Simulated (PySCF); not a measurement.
# Cu(py)(SeMe): computed shieldings and shifts

Cu(py)(SeMe), C6H8CuNSe, point group C1.

Bonds: Cu1-N2, Cu1-Se13, N2-C3, N2-C7, C3-C4, C4-C5, C5-C6, C6-C7, Se13-C14. C3 carries H8; C4 carries H9; C5 carries H10; C6 carries H11; C7 carries H12; C14 carries H15, H16, H17.

GIAO calculations in PySCF on the PBE0-D3(BJ)/def2-SVP structure: isolated species, non-relativistic, equivalent atoms averaged; basis pcSseg-1 (pcSseg-2 on Cu).

(1) Give the isotropic shieldings (ppm) with B3LYP, PBE, PBE0.

(2) And the chemical shifts, against references computed in the same way?

(3) Which part of the shielding of Se13 depends on the functional?

(4) What couplings does PBE/pcJ-1 (pcSseg-1 on Cu, pcSseg-1 on Se) (without the spin–dipole term) give?

## Answers

(1) 
```tsv
atoms	environment	B3LYP	PBE	PBE0
Se13	selenium bonded to C, Cu	2065	2006	2158
Cu1	Cu bonded to N, Se	910	478	980
N2	nitrogen bonded to 2 C, Cu	-31.3	-16.2	-23.2
C3/C7	carbon bonded to C, N, H	23.0	28.9	28.5
C5	carbon bonded to 2 C, H	34.3	40.0	39.5
C4/C6	carbon bonded to 2 C, H	47.8	50.3	53.4
C14	carbon bonded to Se, 3 H	174.2	174.4	180.3
H8/H12	hydrogen on a carbon bonded to C, N	22.74	22.62	22.52
H10	hydrogen on a carbon bonded to 2 C	23.57	23.54	23.29
H9/H11	hydrogen on a carbon bonded to 2 C	23.99	23.90	23.72
H15/H16/H17	hydrogen on a carbon bonded to Se	29.79	29.55	29.70
HOMO–LUMO gap (eV)	–	2.08	0.71	2.47
```

(2) 
| atoms | nucleus, reference | B3LYP | PBE | PBE0 |
| --- | --- | --- | --- | --- |
| Se13 | $^{77}$Se, Me2Se | -385 | -336 | -389 |
| N2 | $^{15}$N, NH3 | 294.8 | 281.2 | 288.9 |
| C3/C7 | $^{13}$C, TMS | 156.2 | 151.1 | 155.9 |
| C5 | $^{13}$C, TMS | 145.0 | 140.0 | 144.9 |
| C4/C6 | $^{13}$C, TMS | 131.5 | 129.7 | 131.0 |
| C14 | $^{13}$C, TMS | 5.0 | 5.6 | 4.1 |
| H8/H12 | $^{1}$H, TMS | 8.64 | 8.58 | 8.75 |
| H10 | $^{1}$H, TMS | 7.82 | 7.66 | 7.98 |
| H9/H11 | $^{1}$H, TMS | 7.39 | 7.30 | 7.54 |
| H15/H16/H17 | $^{1}$H, TMS | 1.59 | 1.65 | 1.56 |

(3) Diamagnetic: B3LYP 2999, PBE 2998, PBE0 2999 ppm; paramagnetic: B3LYP -934, PBE -992, PBE0 -841 ppm. The diamagnetic part, set mainly by inner electrons, hardly moves; the paramagnetic part goes with low-lying magnetically allowed excitations and carries the spread.

(4) $^{1}J$(C3,H8) = 178.9, $^{1}J$(C4,H9) = 161.2, $^{1}J$(C5,H10) = 158.5, $^{1}J$(C14,H15) = 133.1, $^{2}J$(H15,H16) = -9.8, $^{2}J$(N2,H8) = -8.2, $^{2}J$(C4,H8) = 7.5, $^{2}J$(C3,H9) = 4.9, $^{3}J$(C3,H12) = 10.0, $^{3}J$(H9,H10) = 8.0, $^{3}J$(C4,H11) = 6.8, $^{3}J$(C3,H10) = 6.6, $^{3}J$(C5,H8) = 6.5, $^{3}J$(H8,H9) = 5.8 Hz (averaged over equivalent pairs; isotopes $^{13}$C, $^{1}$H, $^{15}$N).

Relativistic effects, spin–orbit coupling among them, are left out; they matter for Se and for the light atoms bonded to it. Experimental scales use liquid or dissolved standards, which lie at an offset from isolated NH3 (liquid NH3: subtract about 20 ppm). Unscaled 15N shifts of sp2 nitrogen come out 20 to 40 ppm too high even then.

Cost: 4 timed runs behind this (inputs of 17 atoms) took 34 to 61 s of wall time each, on 2 threads of AMD EPYC 9R45. Of these: B3LYP/pcSseg-1 Cu:pcSseg-2 NMR shielding, 34 s; PBE0/pcSseg-1 Cu:pcSseg-2 NMR shielding, 48 s; PBE/pcSseg-1 Cu:pcSseg-2 NMR shielding, 61 s. This isn't a like-for-like benchmark. The hosts were shared with other jobs.
